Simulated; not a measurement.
# Vertical ionisation from total energies

System: p-cresol (C$_{7}$H$_{8}$O), singlet, geometry from GFN2-xTB. Level: BLYP/STO-3G. Sums are taken with unrounded values, so a last digit can differ.

Total energies at one geometry, open shells unrestricted:

```tsv
state	E (Eh)
charge +0, multiplicity 1	-342.22292
charge +1, multiplicity 2	-342.00396
charge +0, multiplicity 3	-342.05747
```

**Question.** Work out the vertical ionisation energy, the singlet-triplet gap.

**Answer.** IP = E(+1) - E(0) = 0.21896 Eh × 27.2114 eV/Eh = 5.96 eV. The triplet lies 0.16545 Eh = 4.50 eV above the singlet. All are values of this method in this basis, for the states on which the SCF converged; none is measured.
